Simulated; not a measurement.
The numbers below are computed, except where a source is named.
The curium ion Cm15+, configuration [Hg] 5f1.

Code: a radial shooting solver on a logarithmic mesh with Libxc functionals. Model: Dirac Kohn-Sham, relativistic LDA (MacDonald-Vosko exchange, VWN5 correlation), spin-unpolarised, spherical densities, finite nucleus; open shells fill j = l - 1/2 first; Fermi nuclear charge, rms radius 5.8153 fm.

Energy parts (eV):
total: -848524.09
kinetic: 1057948.11
electron-nucleus: -2187065.25
Hartree: 291797.99
exchange-correlation: -11204.94

Orbitals (lengths in bohr, moments of r in powers of bohr; r(90%) holds 90 % of the orbital's charge):
orbital  occ.  eigenvalue (eV)      <r>      <r^2>  <1/r>  r(90%)  small-component weight
1s1/2       2        -127604.9  0.01288  0.0002343  131.6  0.0240                1.39e-01
2s1/2       2        -24474.07  0.05317   0.003424  33.60  0.0844                3.32e-02
2p1/2       2        -23680.07  0.04278   0.002334  33.59  0.0728                3.34e-02
2p3/2       4        -19019.25  0.05350   0.003490  23.86  0.0870                2.78e-02
3s1/2       2        -6476.928   0.1386    0.02214  12.19   0.205                1.15e-02
3p1/2       2        -6107.944   0.1297    0.01977  12.10   0.197                1.15e-02
3p3/2       4        -5020.306   0.1489    0.02581  9.520   0.223                9.80e-03
3d3/2       4        -4433.541   0.1280    0.01923  9.432   0.199                9.70e-03
3d5/2       6        -4216.805   0.1336    0.02082  8.931   0.206                9.30e-03
4s1/2       2        -1894.800   0.2996     0.1015  5.242   0.429                4.25e-03
4p1/2       2        -1724.809   0.2968     0.1005  5.138   0.431                4.16e-03
4p3/2       4        -1433.899   0.3342     0.1268  4.245   0.482                3.51e-03
4d3/2       4        -1162.524   0.3286     0.1244  4.077   0.486                3.31e-03
4d5/2       6        -1109.379   0.3395     0.1326  3.900   0.501                3.15e-03
4f5/2       6        -750.6092   0.3239     0.1222  3.657   0.499                2.82e-03
4f7/2       8        -736.1338   0.3291     0.1260  3.591   0.506                2.76e-03
5s1/2       2        -636.0621   0.6091     0.4145  2.390   0.857                1.47e-03
5p1/2       2        -566.6259   0.6276     0.4417  2.287   0.890                1.38e-03
5p3/2       4        -490.8332   0.7000     0.5486  1.960   0.990                1.16e-03
5d3/2       4        -386.4653   0.7553     0.6434  1.774    1.08                9.82e-04
5d5/2       6        -374.3054   0.7772     0.6807  1.712    1.11                9.37e-04
5f5/2       1        -253.4503   0.9144     0.9529  1.403    1.34                6.62e-04
5f7/2       0        -251.0300   0.9251     0.9747  1.384    1.36                6.49e-04
6s1/2       2        -285.4086    1.162      1.494  1.190    1.61                5.29e-04

The highest occupied level is 5f5/2 at -253.45 eV. Summed over all electrons, <r^2> = 18.87 bohr^2, which gives a Langevin (diamagnetic) susceptibility term of -14.9 x 10^-6 cm^3/mol. For comparison, the ionisation energy in NIST's Atomic Spectra Database is 272 eV (theoretical). In exact Kohn-Sham theory the highest level is minus the ionisation energy, but local and semilocal functionals leave it too shallow, through self-interaction and a potential that decays too fast; potentials with the right tail come closer.

Beside tabulated values, note that spin-unpolarised runs miss the spin-polarisation part of the exchange energy of open shells.

Cost: the run behind this took 0.19 s on one thread (processor not recorded).
